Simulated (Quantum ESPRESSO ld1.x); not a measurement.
Results of a calculation; reference values are marked as such.
Numerical settings for the curium ion Cm+, [Rn] 5f7 7s2. Level of theory: scalar-relativistic Kohn-Sham, LDA (Slater exchange, VWN5 correlation), spin-polarised, spherical densities, point nucleus; open shells are filled with parallel spins first (ld1.x of Quantum ESPRESSO 7.5). With the defaults (dx = 0.008, xmin = -8.0, rmax = 100, beta = 0.2, tr2 = 1e-14) the mesh has 2147 points, the cycle takes 31 iterations, E = -31210.458304 hartree and the 7s down eigenvalue is -0.38559 hartree. The mesh is r = exp(xmin + i dx)/Z up to rmax; beta is the mixing and tr2 the threshold. One setting is changed at a time.

\begin{tabular}{lrrrr}
change & mesh points & iterations & change of E (mhartree) & change of e(7s) (mhartree) \\ \hline
dx = 0.04 & 431 & 30 & -18.492 & -0.012 \\
dx = 0.08 & 215 & 30 & -207.827 & -0.154 \\
xmin = -6 & 1897 & 35 & +85.160 & +0.002 \\
xmin = -5 & 1773 & 33 & +942.548 & +0.018 \\
rmax = 8 & 1831 & 30 & +1.086 & +1.602 \\
rmax = 15 & 1911 & 31 & 0.000 & 0.000 \\
beta = 0.5 & 2147 & 18 & +0.001 & 0.000 \\
beta = 0.05 & 2147 & 63 & -0.004 & 0.000 \\
tr2 = 1e-10 & 2147 & 25 & +0.280 & 0.000 \\
tr2 = 1e-06 & 2147 & 17 & +5.988 & -0.003 \\
\end{tabular}

Time and hardware: 11 timed runs behind this took 0.69 to 1.8 s of wall time each (median 1.3 s), on one thread of Intel Xeon at 2.6 GHz (where recorded). Some hosts were shared with other jobs, which can slow a run.
